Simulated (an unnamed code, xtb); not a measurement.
Ranking isomers of C3H8OSeSi

7 gas-phase structures of C3H8OSeSi, from a drawn sample of its isomers (lower ones may exist). Each was relaxed with GFN2-xTB; where two conformers were screened, the lower at r2SCAN-D4/def2-SVP is listed:

A. `C[Si@@H]1OCC[Se]1`, a singlet
B. `C=CC[Se][SiH2]O`, a singlet
C. `CO[Si@@H]1CC[Se]1`, a singlet
D. `O[Si@H]([SeH])C1CC1`, a singlet
E. `C1C[Se]CO[SiH2]1`, a singlet
F. `[SiH3]O/C=C\C[SeH]`, a singlet
G. `C=C[Si@H]([SeH])OC`, a singlet

Question: Make a reasoned guess at their ranking by r2SCAN-D4/def2-SVP single-point energy.

Answer: Calculated order at r2SCAN-D4/def2-SVP: A (0.0), D (13.6), C (16.1), B (23.7), G (26.0), E (29.1), F (52.5) kcal/mol.

Energies above the lowest of each column, in kcal/mol; the last columns are at PBE-D3(BJ)/def2-SVP geometries and were run for some of them only (a dash: not run or not comparable):

```csv
structure,GFN2-xTB,HF/STO-3G,r2SCAN-D4/def2-SVP,PBE-D3(BJ)/def2-SVP,CCSD(T)/def2-SVP + ΔMP2/def2-TZVPP
A,0.0,0.0,0.0,0.0,0.0
D,16.4,47.8,13.6,13.6,13.0
C,14.5,22.6,16.1,14.8,15.3
B,18.8,62.7,23.7,–,–
G,29.3,54.4,26.0,–,–
E,17.6,28.2,29.1,–,–
F,29.5,80.8,52.5,–,–
```

Every level run on A puts it lowest or level with the lowest. Flexible structures stand in one conformer each, not always the lowest. Frequencies (GFN2-xTB) were run for A, C, D alone. ΔMP2 is the change of the MP2 energy from the smaller to the larger basis.

Over these structures GFN2-xTB departs from r2SCAN-D4/def2-SVP by 7.0 kcal/mol on average once a common shift is removed. The r2SCAN-D4/def2-SVP energy: about 2.8 s on a shared host (unnamed code).

Hardware for the timed runs behind this: 2 threads of Intel Xeon at 2.7 GHz. The machines were shared with other jobs. The unnamed code was a development build.
